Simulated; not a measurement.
Values are calculated unless marked as measured or tabulated.
Ionisation of neutral neptunium, [Rn] 5f4 6d1 7s2, to Np+, [Rn] 5f4 6d1 7s1, under several functionals. Scalar-relativistic Kohn-Sham, spin-polarised, spherical densities, finite nucleus; open shells are filled with parallel spins first (spin-orbit coupling, left out, can overturn this in heavy ions); a radial shooting solver on a logarithmic mesh with Libxc functionals. Known Delta-SCF values: exchange-only LDA 5.147 eV; LDA (Slater exchange, Perdew-Wang correlation) 6.426 eV; MS2 meta-GGA 5.856 eV. What does TASK exchange with Perdew-Wang LDA correlation give, and what is its highest occupied eigenvalue?

Answer. 5.071 eV by Delta-SCF; the 6d eigenvalue is -2.628 eV. NIST: 6.266 eV (measured).

Timing: 12 timed runs behind this needed 0.42 to 0.6 s of wall time each (median 0.46 s), on one thread (processor not recorded).
